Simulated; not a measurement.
One change: `FCOC(F)(F)F` becomes `CCC(F)(F)F`.

PBE0-D4/def2-TZVP geometries, multiplicity 1. Each molecule was computed in one conformer, which needn't be the lowest.

```csv
property,`FCOC(F)(F)F`
HOMO energy (PBE0/def2-TZVPP) / eV,-10.35
HOMO–LUMO gap (PBE0/def2-TZVPP) / eV,11.93
LUMO energy (PBE/def2-TZVPP) / eV,0.70
LUMO energy (B3LYP/def2-TZVPP) / eV,1.18
HOMO energy (B3LYP/def2-TZVPP) / eV,-10.13
LUMO energy (PBE0/def2-TZVPP) / eV,1.58
```

(1) Give the same properties after the change, and the shifts. (An estimate is asked.)

Answers

(1) The program gave:
```
                            property  `CCC(F)(F)F`  shift
  HOMO energy (PBE0/def2-TZVPP) / eV        -10.25   0.10
HOMO–LUMO gap (PBE0/def2-TZVPP) / eV         11.46  -0.47
   LUMO energy (PBE/def2-TZVPP) / eV          0.42  -0.28
 LUMO energy (B3LYP/def2-TZVPP) / eV          0.84  -0.34
 HOMO energy (B3LYP/def2-TZVPP) / eV        -10.06   0.07
  LUMO energy (PBE0/def2-TZVPP) / eV          1.21  -0.37
```

With PBE0 the HOMO rises by 0.10 eV and the LUMO falls by 0.37 eV, so the gap narrows by about 0.47 eV. PBE moves the HOMO by -0.11 eV and ωB97M-V by 0.17 eV. The zero-point energy changes by 80.1 kJ/mol with +6 modes.

B3LYP here is the variant with VWN-RPA as its local correlation; programs differ in this.

Positive LUMOs are unbound, so they and the gaps depend on the basis.

Wall-clock times of runs on species here (9 to 11 atoms): PBE0-D4/def2-TZVPP single point (2 runs), 2.6 to 3.8 s each on 2 to 4 threads; PBE0-D4/def2-TZVP vibrational analysis (2 runs), 58 s to 2.3 min each on 2 to 4 threads, plus one NVIDIA H100 GPU for one of the runs. They ran on AMD EPYC 7R13 or Arm Neoverse V1. The hosts and some GPUs were shared, and the program was a development build.
